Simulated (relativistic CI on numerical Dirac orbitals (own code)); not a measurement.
**Ac19+: sensitivity of the levels to the model**

Base calculation: Dirac-Coulomb-Breit CI, orbitals from a KLI potential per configuration, QED by a radiative potential, unscaled Slater integrals.

Configuration list (outside the closed core [Kr] 4d10 4f14): 5s2 5p6 5d2, 5s2 5p6 5d 5f, 5s2 5p5 5d3, 5s2 5p6 5d 6s, 5s2 5p6 5d 5g, 5s 5p6 5d3, 5s2 5p5 5d2 5f, 5s2 5p6 5d 6p, 5s2 5p6 5f 6s, 5s2 5p6 6s 6p, 5s2 5p6 5d 6d, 5s2 5p6 5f2, 5s2 5p5 5f3, 5s2 5p6 6s2, 5s2 5p5 5f 6s2, 5s2 5p6 5f 6p, 5s2 5p5 5f2 6p. Double excitations out of closed p, d and f shells are left out; levels of such configurations are missing from the list, as are those of other unlisted configurations, and high levels can miss mixing partners.

Variants: (1) valence Slater integrals scaled by 0.9; (2) Breit term removed; (3) only the first configuration. Shifts of the energy above 5s2 5p6 5d2 3F_2, in cm⁻¹, for the lowest level and the first level of each name with at least 55 % of one term (blank where a level changes its place among those of its configuration and J or its character, or is not in the variant):

| Level | Base | Δ(1) | Δ(2) | Δ(3) |
| --- | --- | --- | --- | --- |
| 5s2 5p6 5d2 3F_2 | 0 | 0 | 0 | 0 |
| 5s2 5p6 5d2 3P_0 | 35666 | -3098 | +45 | +700 |
| 5s2 5p6 5d2 3F_3 | 60321 | +461 | +1214 | -57 |
| 5s2 5p6 5d2 1G_4 | 81940 | -1287 | +1366 | +1051 |
| 5s2 5p6 5d2 3P_1 | 82795 | -1634 | +1160 | +1275 |
| 5s2 5p6 5d2 3F_4 | 135545 | -703 | +2412 | +875 |
| 5s2 5p6 5d2 1S_0 | 193173 | -6839 | +2279 | -2128 |
| 5s2 5p5 5d3 5D°_0 | 732271 | +1338 | +1679 |  |
| 5s2 5p6 5d 6s 3D_1 | 853815 | -3341 | +240 |  |
| 5s2 5p6 5d 6s 3D_2 | 857523 | -3630 | +266 |  |
| 5s2 5p5 5d3 3P°_1 | 860865 | -38 | +3871 |  |
| 5s2 5p5 5d3 3I°_7 | 867953 | -505 | +4264 |  |
| 5s2 5p6 5d 6s 3D_3 | 920528 | -3260 | +1506 |  |

At this charge energies of transitions that change n are usually good to better than 1 %, and those within a shell (Δn = 0) to a few per cent. Terms inside the open d or f shell come out 10 to 20 % too wide with unscaled integrals.

Ionisation energy from the two ground configurations alone: base 444.133 eV; valence Slater integrals scaled by 0.9 443.999 eV; Breit term removed 444.407 eV. The NIST ASD value (theoretical) is 444 eV.

LS names give the leading component of a level, which can be under half, so a name can repeat, a term be missing and a line seem to break the LS rules.

Run times: 4 timed runs behind this needed 0.098 to 2 s of wall time each, on one thread of Arm Neoverse V2. The hosts were shared with other jobs.
